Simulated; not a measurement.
Mulliken charges of CH6BBrSi (`CB([SiH3])Br`) from ωB97M-V/def2-TZVPP (PBE0-D4/def2-TZVP geometry).

```tsv
atom	x (Å)	y (Å)	z (Å)	charge (e)
C1	-0.564	1.392	-0.525	-0.291
B2	-0.391	-0.148	-0.468	0.046
Si3	0.831	-1.146	0.795	0.022
Br4	-1.417	-1.254	-1.661	-0.059
H5	0.394	1.910	-0.414	0.120
H6	-1.146	1.678	0.364	0.122
H7	-1.090	1.766	-1.404	0.117
H8	0.090	-2.226	1.501	-0.018
H9	1.451	-0.249	1.811	-0.039
H10	1.926	-1.774	0.002	-0.019
```

Question: By hand: the dipole of these point charges (1 e Å = 4.8032 D).

Answer: Σ q r = (-0.067, 0.361, -0.020) e Å, of length 0.368 e Å = 1.77 D.

Question: How does the dipole of the full density compare? (Estimate.)

Answer: the program gave: (0.020, 0.290, 0.072) e Å, 1.44 D; the point charges give 1.23 times that, at 22° from its direction.

Point charges leave out the atoms' own dipoles, such as those of lone pairs, and Mulliken's split depends on the basis, so the two needn't agree.

Wall-clock times of runs on this molecule (10 atoms): PBE0-D4/def2-TZVPP single point, 1.1 s; B97M-V/def2-TZVPP single point, 2.6 s; PBE0-D4/def2-TZVP relaxation, 38 s; PBE0-D4/def2-TZVP vibrational analysis, 50 s. They ran on 4 threads of AMD EPYC 9R45. The hosts were shared, and the program was a development build.
